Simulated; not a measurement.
Born–Oppenheimer molecular dynamics of BrH + FH (4 atoms, charge 0, multiplicity 1). It goes on from the last frame of an earlier run, with new velocities.

The calculation used RKS B3LYP/def2-SVP.

| Item | Value |
| --- | --- |
| ensemble | NVT, Langevin thermostat |
| time step | 0.5 fs |
| steps asked | 250 |
| set temperature | 50 K |
| friction | 0.01 /fs |
| seed | 658886 |

First frame:

```xyz
4
Properties=species:S:1:pos:R:3
F 0.980 0.964 -0.971
H 1.133 0.772 -1.852
Br -0.803 -0.297 1.505
H -0.213 0.317 0.300
```

Problem. What does the run give?

Solution. The run went to its last step.

```
steps done                                               : 250
time covered                                             : 125 fs
mean temperature over the second half                    : 47 K
spread of the potential energy over the second half      : 1.2 meV per atom
mean potential energy of the second half above the start : -10.9 meV per atom
```

A run of 0.12 ps of so small a system gives no equilibrium averages.

Problem. What happens to the structure?

Solution. The same pairs are bonded in the first frame and the last. Pairs count as bonded within 1.25 times the sum of covalent radii (0.12 Å more for H–H). The details hang on the random start.

Problem. How do temperature and energy run in time?

Solution. 
```tsv
time (fs)	T (K)	potential energy less start (eV)
0.0	38	0.000
6.0	56	0.001
12.0	57	0.003
18.0	70	-0.006
24.0	87	-0.009
30.0	111	-0.027
36.0	104	-0.038
42.0	113	-0.050
48.0	129	-0.057
54.0	121	-0.055
60.0	133	-0.059
66.0	106	-0.052
72.0	97	-0.053
78.0	46	-0.042
84.0	38	-0.043
90.0	12	-0.035
96.0	15	-0.038
102.0	12	-0.039
108.0	34	-0.044
114.0	52	-0.043
120.0	58	-0.046
```

Run time: 3.9 min on 1 CPU thread of a shared host.
